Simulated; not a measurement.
Kinetic energies: the exact non-interacting value of the Kohn-Sham orbitals and orbital-free approximations, in hartree. Species: K4+ [Ne] 3s2 3p3; B4+ 1s1; Tl2+ [Xe] 4f14 5d10 6s1; C3+ [He] 2s1; Tc39+ [He] 2s2. Method: non-relativistic Kohn-Sham, r2SCAN, spin-polarised, spherical densities, point nucleus; meta-GGA in the generalised Kohn-Sham scheme; computed with a radial shooting solver on a logarithmic mesh with Libxc functionals. Every spin shell is full or empty, so the densities are truly spherical. Functionals are evaluated on that one density, not self-consistently.

functional          K4+      B4+     Tl2+      C3+    Tc39+
exact           594.137  12.5002  18960.9  34.7240  2244.31
Thomas-Fermi     552.45   11.464    18090   31.304   1992.1
TF + vW          899.05   23.965    24778   64.150   3931.0
LC94             595.15   12.789    18966   34.883   2208.9
APBEK            595.85   12.770    18971   34.866   2209.6
Perdew 92        591.04   12.856    18835   34.961   2207.9
Thakkar          593.58   12.814    18814   34.956   2212.3
Pearson          585.65   12.217    18804   33.383   2120.2
LKT              767.33   20.338    21967   54.195   3317.7
PG1              733.99   19.424    21305   51.655   3159.9
DePristo-Kress   594.65   12.876    18925   34.723   2183.7
Ernzerhof        594.46   13.347    18873   35.931   2250.3

Cost: 5 timed runs behind this took 0.09 to 0.44 s of wall time each (median 0.14 s), on one thread (processor not recorded).
